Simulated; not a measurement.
Neutral meitnerium, 109 electrons, occupied as [Rn] 5f14 6d7 7s2 (a chosen configuration; the ground configuration is not known). Calculated with a radial shooting solver on a logarithmic mesh with Libxc functionals: Dirac Kohn-Sham, XLYP, spin-unpolarised, spherical densities, finite nucleus; open shells fill j = l - 1/2 first; Fermi nuclear charge, rms radius 6.02 fm (estimated from 0.836 A^(1/3) + 0.57 fm).

Spin-orbit splittings of the eigenvalues, e(l+1/2) - e(l-1/2), with zeta = 2 splitting/(2l+1) and mean radii in bohr:

shell  occ.  splitting (eV)  zeta (eV)  <r> j=l-1/2  <r> j=l+1/2
2p        6            9299       6199      0.03319      0.04605
3p        6            2234       1489       0.1038       0.1267
3d       10           394.9      158.0       0.1082       0.1145
4p        6           629.0      419.4       0.2364       0.2786
4d       10           104.6      41.82       0.2703       0.2818
4f       14           30.39      8.684       0.2615       0.2669
5p        6           175.8      117.2       0.4884       0.5730
5d       10           25.27      10.11       0.6108       0.6372
5f       14           4.912      1.404       0.7683       0.7880
6p        6           33.38      22.25        1.082        1.330
6d        7           2.170     0.8680        1.904        2.101

The calculation behind this took 0.3 s (wall time) on one thread (processor not recorded).
